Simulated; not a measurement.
Isolated molecules relaxed with PBE0-D4/def2-TZVP; ΔE leaves out vibrations. CCSD(T)/CBS adds triple-zeta CCSD(T) − MP2 to the extrapolated MP2 energy (def2 sets, frozen cores). This one scheme is used for every species. One conformer a species, not always the lowest.

Consider the formal exchange of groups at a C–C bond: `C=CCC#N` + `[CH3][AlH2]` → `[CH3][AlH][C]#N` + propene.

| species | CCSD(T)/CBS(def2) energy (Eh) |
| --- | --- |
| `C=CCC#N` | -209.87997 |
| `[CH3][AlH2]` | -283.05813 |
| `[CH3][AlH][C]#N` | -375.22756 |
| `C=CC` | -117.74610 |

Question: Work out ΔE.

Answer: ΔE = (-375.22756) + (-117.74610) − (-209.87997) − (-283.05813) = -0.03556 Eh = -22.3 kcal/mol.

Largest T1 diagnostic among the species: 0.012.

The D4 term adds +0.8 kcal/mol with B3LYP and +0.4 kcal/mol with PBE0; it sums over pairs of atoms, weighted by their polarisabilities, and B3LYP, whose exchange is more repulsive, gets the larger term.

B3LYP here is the variant with VWN-RPA as its local correlation; programs differ in this.

Wall-clock times of runs on species here (7 to 10 atoms): PBE0-D4/def2-TZVP relaxation (4 runs), 4.3 to 30 s each; PBE0-D4/def2-TZVP vibrational analysis (3 runs), 36 to 62 s each. They ran on 2 threads of AMD EPYC 7R13 (where recorded). Some hosts were shared, and the program was a development build.
